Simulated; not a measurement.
The numbers below are computed, except where a source is named.
All-electron atom: Ce VI in [Kr] 4d10 5p5 4f2 (not the ground configuration). Level of theory: scalar-relativistic Kohn-Sham, PBE, spin-polarised, spherical densities, finite nucleus; open shells are filled with parallel spins first (spin-orbit coupling, left out, can overturn this in heavy ions); Fermi nuclear charge, rms radius 4.8771 fm (a radial shooting solver on a logarithmic mesh with Libxc functionals).

Unscreened Slater integrals over Kohn-Sham orbitals (hartree). They are taken over the spin-up orbitals.

\begin{tabular}{lr}
integral & value \\ \hline
F0(4f,4f) & 0.90292 \\
F2(4f,4f) & 0.42777 \\
F4(4f,4f) & 0.26794 \\
F6(4f,4f) & 0.19260 \\
F0(4f,5p) & 0.64010 \\
F2(4f,5p) & 0.24766 \\
G2(4f,5p) & 0.14019 \\
G4(4f,5p) & 0.10842 \\
F0(4f,4d) & 1.0262 \\
F2(4f,4d) & 0.48717 \\
F4(4f,4d) & 0.30945 \\
G1(4f,4d) & 0.57757 \\
G3(4f,4d) & 0.35911 \\
G5(4f,4d) & 0.25293 \\
F0(4f,4p) & 1.0642 \\
F2(4f,4p) & 0.50080 \\
G2(4f,4p) & 0.43127 \\
G4(4f,4p) & 0.29514 \\
F0(5p,5p) & 0.54965 \\
F2(5p,5p) & 0.30033 \\
F0(5p,4d) & 0.67784 \\
F2(5p,4d) & 0.20592 \\
G1(5p,4d) & 0.060766 \\
G3(5p,4d) & 0.059387 \\
F0(5p,4p) & 0.68671 \\
F2(5p,4p) & 0.18831 \\
G0(5p,4p) & 0.038134 \\
G2(5p,4p) & 0.049588 \\
F0(4d,4d) & 1.2062 \\
F2(4d,4d) & 0.61457 \\
F4(4d,4d) & 0.41090 \\
F0(4d,4p) & 1.2622 \\
F2(4d,4p) & 0.64771 \\
G1(4d,4p) & 0.82404 \\
G3(4d,4p) & 0.51485 \\
F0(4p,4p) & 1.3277 \\
F2(4p,4p) & 0.69741 \\
\end{tabular}

Derived for the open shells (J is the average intra-shell exchange parameter used in DFT+U). 5p: J = F2/5 = 0.06007 hartree. 4f: F4/F2 = 0.626, F6/F2 = 0.450, J = (286 F2 + 195 F4 + 250 F6)/6435 = 0.03461 hartree.

Cost: the run behind this needed 0.3 s of wall time on one thread (processor not recorded).
